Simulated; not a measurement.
The numbers below are computed, except where a source is named.
All-electron atom: Sm IV in [Xe] 4f5. Level of theory: scalar-relativistic Kohn-Sham, XLYP, spin-polarised, spherical densities, point nucleus; open shells are filled with parallel spins first (spin-orbit coupling, left out, can overturn this in heavy ions) (a radial shooting solver on a logarithmic mesh with Libxc functionals).

Normalised radial functions P(r) = r R(r), r in bohr:

r	4d down	5s up
0.003742	0.0003	0.1102
0.004951	0.0006	0.1293
0.006499	0.0013	0.1463
0.008599	0.0028	0.1585
0.01138	0.0059	0.1593
0.01505	0.0123	0.1411
0.01976	0.0247	0.0974
0.02614	0.0494	0.0205
0.03459	0.0952	-0.0838
0.04577	0.1746	-0.1918
0.06008	0.2956	-0.2545
0.07949	0.4661	-0.2155
0.1052	0.6528	-0.0386
0.1392	0.7716	0.2170
0.1827	0.6967	0.3716
0.2417	0.3135	0.2417
0.3198	-0.3448	-0.1716
0.4197	-1.0030	-0.5218
0.5554	-1.3524	-0.4174
0.7348	-1.2122	0.1822
0.9722	-0.7727	0.8138
1.276	-0.3597	1.0156
1.689	-0.1117	0.7667
2.234	-0.0216	0.3729
2.956	-0.0023	0.1138
3.88	-0.0001	0.0211
5.134	0.0000	0.0018

4d down: eigenvalue -157.15 eV, 1 radial node at r = 0.279 bohr, <r> = 0.668 bohr, 90 % of the charge inside 1.00 bohr. 5s up: eigenvalue -71.794 eV, 4 radial nodes at r = 0.0278, 0.110, 0.288, 0.683 bohr, <r> = 1.37 bohr, 90 % of the charge inside 1.96 bohr.

Run time: the calculation behind this took 0.29 s of wall time on one thread (processor not recorded).
